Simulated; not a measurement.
Reactions of C2H5BrGe (`C=[C]([GeH3])Br`).

Program: an electronic-structure code. Geometries: PBE0-D4/def2-TZVP. ΔE: electronic, gas phase. CCSD(T)/CBS is the MP2 limit (def2-TZVPP, def2-QZVPP) plus CCSD(T) − MP2 in def2-TZVPP, frozen cores. This one scheme is used for every species, atoms too. Open shells (•) are unrestricted, without spin–orbit coupling. Spin–orbit coupling would lower the free atoms: a little for C; clearly for Br, Ge. For Br, Ge outer-core shells are correlated without core-valence functions, so the limit isn't a true one: a few kJ/mol of doubt a bond, and 10 to 20 or more in all where bonds break to atoms. Scalar relativity is left out up to krypton. One conformer a species, not always the lowest.

(1) Order these by ΔE at CCSD(T)/CBS, lowest first. (An estimate is asked.)
A. `C=[C]([GeH3])Br` → Br• + 2 C• + Ge• + 5 H•
B. `C=[C]([GeH3])Br` + `SS` → `S[S][GeH3]` + `C=CBr`
C. `C=[C]([GeH3])Br` → `[GeH3]/[CH]=C\Br`
D. `C=[C]([GeH3])Br` + NH₃ → `C=C(N)Br` + GeH₄
E. `C=[C]([GeH3])Br` + H₂O → `[OH][GeH3]` + `C=CBr`
F. `C=[C]([GeH3])Br` → `C=CBr` + `[GeH2]`
G. `C=[C]([GeH3])Br` + `NB(O)F` → `NB(F)[O][GeH3]` + `C=CBr`

Largest T1 diagnostic: 0.012, for `[GeH2]`.

Answers

(1) B (-51.6 kJ/mol), G (-40.5 kJ/mol), E (-20.4 kJ/mol), C (+1.8 kJ/mol), D (+40.5 kJ/mol), F (+164.2 kJ/mol), A (+2990.8 kJ/mol).

Wall-clock times of runs on species here (3 to 10 atoms): PBE0-D4/def2-TZVPP single point (13 runs), 0.2 to 11 s each; MP2/def2-QZVPP single point (7 runs), 6 to 55 s each. They ran on 2 to 4 threads of various AMD EPYC, Arm Neoverse and Intel Xeon processors (where recorded). Some hosts were shared with other jobs. The program was a development build.
